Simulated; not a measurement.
Reactions of `SB(S)Br`.

Program: an electronic-structure code. Geometries: PBE0-D4/def2-TZVP. ΔE: electronic, gas phase. CCSD(T)/CBS is the MP2 limit (def2-TZVPP, def2-QZVPP) plus CCSD(T) − MP2 in def2-TZVPP, frozen cores. This one scheme is used for every species. Double bonds are as drawn, so ΔE can hold a change between cis and trans. Functionals use def2-TZVPP. Open shells (•) are unrestricted, without spin–orbit coupling. For Br outer-core shells are correlated without core-valence functions, which leaves a few kJ/mol of doubt a bond. Scalar relativity is left out up to krypton. Each species was taken in one conformer, which may not be the lowest.

```tsv
reaction	ωB97X-V (eV)	HF/CBS(def2) (eV)	CCSD(T)/CBS(def2) (eV)
`SB(S)Br` + `C[SiH3]` → `SBS` + `C[SiH2]Br`	-0.38	-0.51	-0.36
`SB(S)Br` + `O[SiH3]` → `[SiH3]OB(S)S` + HBr	-0.48	-0.63	-0.42
`SB(S)Br` + `CO/C=C/F` → `COB(S)Br` + `F/C=C\S`	-0.85	-0.96	-0.89
`SB(S)Br` + HCl → `SB(Cl)Br` + H₂S	-0.11	-0.17	-0.08
`SB(S)Br` + `CCSCC` → `CCB(S)Br` + `CCSS`	0.46	0.42	0.46
`SB(S)Br` + NH₃ → `NB(S)Br` + H₂S	-0.49	-0.64	-0.43
`SB(S)Br` → `S[B]Br`• + `[SH]`•	4.59	3.22	4.59
`SB(S)Br` + CH₃OH → `COB(S)Br` + H₂S	-0.65	-0.78	-0.62
```

Largest T1 diagnostic: 0.014, for `SBS`.

Wall times of runs on species here (2 to 15 atoms): PBE0-D4/def2-TZVPP single point (21 runs), 0.2 to 7.5 s each; PBE0-D4/def2-TZVP vibrational analysis (18 runs), 1.5 s to 3.9 min each. They ran on 2 to 4 threads of various AMD EPYC and Arm Neoverse processors (where recorded). Some hosts were shared, so the times are rough. The program was a development build.
